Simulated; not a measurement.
C$_{4}$NiO$_{4}$, triplet (typed; the unrestricted solution is spin-contaminated), geometry from GFN2-xTB (such geometries of metal compounds can be far from the true shape) (the multiplicity is a formal guess); B3LYP/STO-3G run with an electronic-structure code.

Here is a job for the program.
Input:
```yaml
crystal:
  periodic: [false, false, false]
  atoms:
    - {symbol: Ni, position_ang: [0.00716958, -0.10500143, 0.01268460]}
    - {symbol: O, position_ang: [0.22122403, 1.62077870, -2.32824685]}
    - {symbol: C, position_ang: [0.20544043, 0.89508940, -1.43958209]}
    - {symbol: O, position_ang: [0.43859388, -1.16884035, 2.72846362]}
    - {symbol: C, position_ang: [0.32501575, -1.06946072, 1.58641306]}
    - {symbol: O, position_ang: [-0.23381663, -1.83020528, -2.36616662]}
    - {symbol: C, position_ang: [-0.15307730, -1.44864736, -1.28221529]}
    - {symbol: O, position_ang: [-0.47403876, 2.08179512, 1.88096077]}
    - {symbol: C, position_ang: [-0.34678697, 1.17498776, 1.18950829]}
basis:
  gaussian:
    orbitals: STO-3G
hamiltonian:
  xc: b3lyp
magnetization: {spin_polarized: true, initial_magnetization: 2}
```

Q: What does the program print? Leave out banner, timings and long lists.

A: 
```
Functional definition: B3LYP
732 factors; integrals over basis functions are off by at most 4.4e-4 eV
mean field evaluation 1: about -52201.5167 eV, gradient 2.0e2 eV
mean field evaluation 2: about -51678.2978 eV, gradient 3.3e2 eV
mean field evaluation 4: about -52161.9212 eV, gradient 1.9e2 eV
mean field evaluation 8: about -52532.7743 eV, gradient 1.3e2 eV
mean field evaluation 16: about -52751.5982 eV, gradient 1.5e0 eV
mean field evaluation 32: about -52741.4808 eV, gradient 2.1e1 eV
mean field evaluation 64: about -52749.8264 eV, gradient 1.6e0 eV
mean field evaluation 96: about -52751.5671 eV, gradient 3.4e-1 eV
mean field evaluation 128: about -52751.2356 eV, gradient 4.5e-2 eV
mean field -52751.57219978 eV, -1938.5845220421 hartree, gradient 8.0e-6 eV, S^2 2.424073; 10 other end points of the search recorded, 0 dependent functions left out
reference -52751.57237290 eV, -1938.5845284040 hartree; 43, 41 occupied and 15, 17 virtual orbitals, 732 factors
Total energy: -52751.57237290 eV, -1938.5845284040 hartree
```
